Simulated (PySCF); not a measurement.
Mapped SMILES: `[BH2:1][B:2]([CH3:3])[CH3:4]`; H(Xn) means a hydrogen on atom n.

Geometry: PBE0-D3(BJ)/def2-SVP; GIAO absolute shieldings from PySCF 2.14.0 with density-fitted response routines, gas phase, non-relativistic, averaged over equivalent atoms.

At PBE0/cc-pVTZ (232 basis functions, 19 s wall time on 1 thread of an Arm Neoverse V2, shared host):
```csv
atoms,σ (ppm)
B1,-2.0
B2,1.5
C3/C4,174.9
H(B1),21.53
H(C3)/H(C4),30.31
```

What do these become at mPW1PW91/pcSseg-2?

## Answers


```csv
atoms,σ at mPW1PW91/pcSseg-2,change
B1,-10.0,-8.0
B2,-7.0,-8.5
C3/C4,171.0,-3.9
H(B1),21.69,+0.16
H(C3)/H(C4),30.32,+0.01
```

The largest change is at B2 (boron bonded to 2 C, B). Cost: 256 basis functions, 20 s wall time on 1 thread of an Arm Neoverse V2, shared host.

A carbon bonded to boron is broadened by the quadrupolar boron nucleus and is often missing from a measured spectrum.
